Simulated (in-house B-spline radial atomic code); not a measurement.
Inner levels of radon as electrons are removed. A shift is the extra binding of the orbital against the neutral atom ([Xe] 4f14 5d10 6s2 6p6). The density at the nucleus is averaged over the nuclear charge. Computed with an all-electron radial atomic-structure program (B-spline basis): Dirac-Hartree-Fock, jj configuration that fills j = l - 1/2 first, finite nuclei.

A number in brackets counts the electrons of a j subshell.

```csv
ion,configuration,shift of 3s1/2 (eV),shift of 4p1/2 (eV),shift of 2p3/2 (eV),radius of 3s1/2 (bohr),radius of 4p1/2 (bohr),radius of 2p3/2 (bohr),Σ<r²> (bohr²),change of density at nucleus (bohr⁻³)
Rn43+,[Kr] 4d3/2(4) 4d5/2(3),1930.52,1718.79,1969.3,0.16099,0.32814,0.060467,2.5479,210.85
Rn44+,[Kr] 4d3/2(4) 4d5/2(2),2011.35,1785.93,2057.77,0.16086,0.32673,0.060456,2.3878,830
Rn45+,[Kr] 4d3/2(4) 4d5/2(1),2093.05,1853.65,2147.36,0.16073,0.32533,0.060445,2.2316,1462.09
Rn46+,[Kr] 4d3/2(4),2175.61,1921.96,2238.05,0.16059,0.32393,0.060434,2.0789,2106.76
Rn47+,[Kr] 4d3/2(3),2260.34,1985.76,2333.04,0.16045,0.32256,0.060422,1.9343,2806.96
Rn48+,[Kr] 4d3/2(2),2345.95,2050.09,2429.2,0.1603,0.32121,0.06041,1.793,3520.7
Rn49+,[Kr] 4d3/2(1),2432.42,2114.97,2526.52,0.16014,0.31986,0.060398,1.655,4247.98
```

Timing: 8 timed runs behind this took 0.37 to 1.9 s of wall time each (median 0.56 s), on one thread (processor not recorded).
